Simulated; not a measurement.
Isolated molecules relaxed with PBE0-D4/def2-TZVP; ΔE leaves out vibrations. CCSD(T)/CBS is the MP2 limit (def2-TZVPP, def2-QZVPP) plus CCSD(T) − MP2 in def2-TZVPP, frozen cores. DFT in def2-TZVPP. B3LYP here is the variant with VWN-RPA as its local correlation; programs differ in this. One conformer a species, not always the lowest.

Consider the ligand exchange at the Si–O bond: `N[SiH](F)OCF` + `N[SiH](S)Cl` → `N[Si@H](F)S[Si@@H](N)Cl` + `OCF`.

`N[SiH](F)OCF`:

Z-matrix (Å, degrees):
```
Si
F 1 1.601
O 1 1.644 2 105.3
N 1 1.682 2 115.1 3 116.3
H 1 1.472 2 106.0 3 -122.1
C 3 1.374 1 125.5 2 -36.2
H 4 1.005 1 122.1 2 88.0
H 4 1.006 1 123.2 2 -75.8
F 6 1.376 3 110.2 1 -70.4
H 6 1.095 3 111.9 1 48.6
H 6 1.092 3 108.4 1 172.2
```

`N[SiH](S)Cl`:

```xyz
8

N    -0.933    0.275   -1.034
Si   -0.061   -0.299    0.299
S     1.980   -0.223   -0.282
Cl   -0.259    0.778    2.055
H    -1.908    0.050   -1.147
H    -0.687    1.142   -1.485
H    -0.569   -1.648    0.621
H     2.437   -0.075    0.972
```

`N[Si@H](F)S[Si@@H](N)Cl`:

```xyz
13

N     1.619    0.961    0.642
Si    0.753    1.369   -0.755
F    -0.495    2.237   -0.264
S     0.194   -0.384   -1.814
Si   -0.586   -1.535   -0.198
N    -1.703   -0.612    0.671
Cl   -1.355   -3.209   -1.131
H     1.700    1.595    1.420
H     2.334    0.254    0.637
H     1.433    2.211   -1.764
H     0.436   -2.047    0.735
H    -2.337    0.027    0.221
H    -1.993   -0.866    1.600
```

`OCF`:

Cartesian coordinates in Å:
```
O -0.004 -1.055 0.239
C 0.200 0.245 -0.140
F -0.038 1.112 0.909
H -0.945 -1.204 0.369
H -0.462 0.561 -0.955
H 1.249 0.342 -0.421
```

```csv
level,ΔE (kcal/mol),difference from CCSD(T)/CBS
PBE-D4,6.2,-3.8
r2SCAN-D4,9.1,-0.9
PBE0-D4,7.0,-3.0
B3LYP-D4,9.6,-0.4
ωB97X-V,9.9,-0.1
ωB97M-V,9.7,-0.3
B2PLYP,11.7,1.7
PBE,8.0,-2.0
r2SCAN,9.6,-0.4
PBE0,8.7,-1.3
B3LYP,12.5,2.5
HF/def2-TZVPP,15.3,5.3
MP2/def2-TZVPP,9.6,-0.4
SCS-MP2/def2-TZVPP,11.1,1.1
CCSD/def2-TZVPP,11.7,1.7
CCSD(T)/def2-TZVPP,10.7,0.7
HF/def2-QZVPP,15.7,5.7
MP2/def2-QZVPP,9.3,-0.7
SCS-MP2/def2-QZVPP,10.8,0.8
HF/CBS(def2),15.8,5.8
MP2/CBS(def2),8.8,-1.2
CCSD/CBS(def2),11.0,1.0
CCSD(T)/CBS,10.0,0
```

Largest T1 diagnostic among the species: 0.011.

In def2-TZVPP, CCSD(T) changes the Hartree–Fock value by −4.5 kcal/mol (the triples alone add −1.0 kcal/mol) and MP2 changes it by −5.7 kcal/mol. The D4 term adds −2.9 kcal/mol with B3LYP and −1.7 kcal/mol with PBE0; it sums over pairs of atoms, weighted by their polarisabilities, and B3LYP, whose exchange is more repulsive, gets the larger term.

CCSD(T)/CBS has its own doubt, a few kJ/mol and more with outer-core shells, so smaller differences from it don't rank the levels.

Wall-clock times of runs on species here (6 to 13 atoms): PBE-D4/def2-TZVPP single point (4 runs), 0.85 to 11 s each on 2 to 4 threads, plus one NVIDIA H100 GPU for one of the runs; B3LYP-D4/def2-TZVPP single point (4 runs), 1.1 to 11 s each on 2 to 4 threads, plus one NVIDIA H100 GPU for one of the runs; B97M-V/def2-TZVPP single point (2 runs), 2.7 to 11 s each on 2 threads; wB97M-V/def2-TZVPP single point (4 runs), 3.1 to 21 s each on 2 to 4 threads, plus one NVIDIA H100 GPU for one of the runs; PBE0-D4/def2-TZVP relaxation (4 runs), 6.5 s to 2.6 min each on 2 to 4 threads, plus one NVIDIA H100 GPU for one of the runs; PBE0-D4/def2-TZVP vibrational analysis (2 runs), 24 s to 2 min each on 2 threads. They ran on AMD EPYC 7R13 or Arm Neoverse V2 (where recorded). Some hosts and some GPUs were shared, and the program was a development build.
